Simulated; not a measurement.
The numbers below are computed, except where a source is named.
Effect of the nuclear size on neutral radon, [Rn]. Code: a radial shooting solver on a logarithmic mesh with Libxc functionals. Model: Dirac Kohn-Sham, exchange-only LDA, spin-unpolarised, spherical densities, finite nucleus; Fermi nuclear charge, rms radius 5.6915 fm. The rms radius is varied about that value; shifts are against it.

| rms radius (fm) | total energy shift (eV) | density at nucleus (e/bohr^3) | 1s1/2 shift (meV) | 2s1/2 shift (meV) | 5p1/2 shift (meV) | 6s1/2 shift (meV) | 6p1/2 shift (meV) | 6p3/2 shift (meV) | 7s1/2 (empty) shift (meV) |
|---|---|---|---|---|---|---|---|---|---|
| 4.6386 | -68.6 | 4.133e+06 | -27100 | -4280 | -0.363 | -8.86 | 0.176 | 0.555 | -0.473 |
| 5.2931 | -26.8 | 3.878e+06 | -10600 | -1670 | -0.145 | -3.46 | 0.069 | 0.217 | -0.185 |
| 5.6915 | 0 | 3.744e+06 | 0.000 | 0.000 | 0.000 | 0.000 | 0.000 | 0.000 | 0.000 |
| 6.0558 | 25.4 | 3.633e+06 | 10000 | 1580 | 0.141 | 3.28 | -0.065 | -0.206 | 0.175 |
| 6.8013 | 79.9 | 3.434e+06 | 31500 | 4980 | 0.454 | 10.3 | -0.202 | -0.647 | 0.550 |

Slopes of the eigenvalues against <r^2> in GHz/fm^2, as finite differences over the two radii next to the reference (eigenvalue slopes, not the field-shift constants of lines): 1s1/2 575000, 2s1/2 90900, 5p1/2 7.98, 6s1/2 188, 6p1/2 -3.72, 6p3/2 -11.8, 7s1/2 (empty) 10.0.

Time and hardware: 5 timed runs behind this needed 0.19 to 0.24 s of wall time each (median 0.21 s), on one thread (processor not recorded).
